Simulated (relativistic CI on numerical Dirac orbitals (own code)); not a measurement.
Charge states of fermium

These numbers are calculated, not measured: Dirac-Coulomb-Breit CI, KLI orbitals optimised for each configuration, model QED, valence Slater integrals scaled by 0.9 (own radial code, finite nucleus).

Each species is treated in one configuration, given outside its closed core. Radial values are for the open shell of highest l, unscaled and averaged over j; ζ includes the Breit term. Labels give the leading LS character, summed over repeated terms.

```csv
Ion,Configuration,Its lowest level,LS weight (%),F² (cm⁻¹),F⁴ (cm⁻¹),ζ (cm⁻¹),⟨r⟩ (bohr),⟨r²⟩ (bohr²)
Fm⁷⁶⁺,3d6,J = 4 (mixed),43,866900,559900,940900,0.1177,0.01605
Fm⁷⁷⁺,3d5,J = 5/2 (mixed),29,872200,563500,953500,0.1171,0.01587
Fm⁷⁸⁺,3d4,3P_0,62,877400,567000,966200,0.1164,0.01569
Fm⁷⁹⁺,3d3,J = 3/2 (mixed),44,882700,570600,979100,0.1158,0.01552
Fm⁸⁰⁺,3d2,3F_2,69,887900,574100,992200,0.1152,0.01535
Fm⁸¹⁺,3d,2D_3/2,100,,,1.005e+06,0.1146,0.01519
Fm⁸²⁺,3s2 3p6,1S_0,100,,,,,
Fm⁸³⁺,3s2 3p5,2P°_3/2,100,,,8.475e+06,0.1249,0.01824
Fm⁸⁴⁺,3s2 3p4,3P_2,67,764400,,8.544e+06,0.1244,0.01811
Fm⁸⁵⁺,3s2 3p3,J = 3/2 (mixed),49,767000,,8.614e+06,0.1239,0.01797
Fm⁸⁶⁺,3s2 3p2,3P_0,67,769600,,8.683e+06,0.1235,0.01784
Fm⁸⁷⁺,3s2 3p,2P°_1/2,100,,,8.754e+06,0.123,0.01771
Fm⁸⁸⁺,3s2,1S_0,100,,,,,
Fm⁸⁹⁺,3s,2S_1/2,100,,,,0.1203,0.01669
Fm⁹⁰⁺,2s2 2p6,1S_0,100,,,,,
Fm⁹¹⁺,2s2 2p5,2P°_3/2,100,,,3.21e+07,0.046,0.002635
Fm⁹²⁺,2s2 2p4,3P_2,67,1.981e+06,,3.244e+07,0.04577,0.002608
Fm⁹³⁺,2s2 2p3,J = 3/2 (mixed),50,1.991e+06,,3.279e+07,0.04555,0.002581
Fm⁹⁴⁺,2s2 2p2,3P_0,67,2.002e+06,,3.314e+07,0.04533,0.002555
Fm⁹⁵⁺,2s2 2p,2P°_1/2,100,,,3.349e+07,0.04511,0.00253
Fm⁹⁶⁺,2s2,1S_0,100,,,,,
Fm⁹⁷⁺,2s,2S_1/2,100,,,,0.04764,0.002754
Fm⁹⁸⁺,1s2,1S_0,100,,,,,
```

Run times: 23 timed runs behind this needed 0.04 to 0.1 s of wall time each (median 0.05 s), on one thread (processor not recorded).
